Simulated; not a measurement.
## A barrier at the coupled-cluster level

Start structure (BNH₂F₂, singlet), relaxed at PBE0-D4/def2-TZVP:

```
6
angstrom
B -0.4994 0.4015 -0.0794
F -0.6446 1.4795 0.6852
N 0.5774 -0.4642 0.0918
H 1.2817 -0.3144 0.7905
F -1.4194 0.1800 -1.0133
H 0.7045 -1.2824 -0.4749
```

The step: BNH₂F₂ ([NH2][B]([F])[F]) → BNHF ([NH][B][F]) + HF; bonds formed: F2–H4; bonds broken: B1–F2, N3–H4. Program: an electronic-structure code. Basis: def2-TZVPP and def2-QZVPP. Cores are frozen in the correlated methods. Extrapolation: Hartree–Fock as exp(−7.88 √X), correlation as X^−2.97. Energies below are by CCSD(T) at an estimated basis limit (MP2 extrapolated from triple and quadruple zeta, plus CCSD(T) − MP2 in triple zeta).

(1) What are the electronic barrier and the energy of the step, from the start structure to the end structure? (Judge from chemistry; the value comes from the calculation.)

The T1 diagnostic stays at or below 0.014.

Results:

(1) By the calculation: Barrier 3.599 eV; step energy 3.186 eV (uphill); reverse barrier, their difference, 0.414 eV. Barrier and step energy count from the start structure, the reverse barrier from the end structure.

The saddle point: One imaginary mode of 375i cm⁻¹.
| pair | start (Å) | saddle (Å) | end (Å) |
| --- | --- | --- | --- |
| F2–H4 | 2.63 | 1.01 | 0.94 |
| B1–F2 | 1.33 | 1.88 | 3.27 |
| N3–H4 | 1.00 | 1.58 | 1.79 |

Zero-point energy (harmonic, PBE0-D4): ZPE is 1.006 eV at the start and 0.845 eV at the saddle, so the barrier goes from 3.599 to 3.439 eV.

First-order rate constant out of the start structure at 498 K by transition-state theory, with harmonic vibrational free energies alone and no tunnelling: ΔA‡ = 3.431 eV, so k = (kB T/h) exp(−ΔA‡/kB T) ≈ 10^-22 s⁻¹ (an order of magnitude at best: rotation, the number of equivalent paths and anharmonicity are left out).

Labels in which every atom is bracketed show which atoms are joined, not bond orders.

For scale, one of the runs: CCSD(T)/def2-TZVPP, 152 basis functions (an equivalent command: `dft run in.yaml --threads 2`). Hardware: 2 CPU threads, shared host. Wall time 21 s; peak host memory 1.1 GiB.
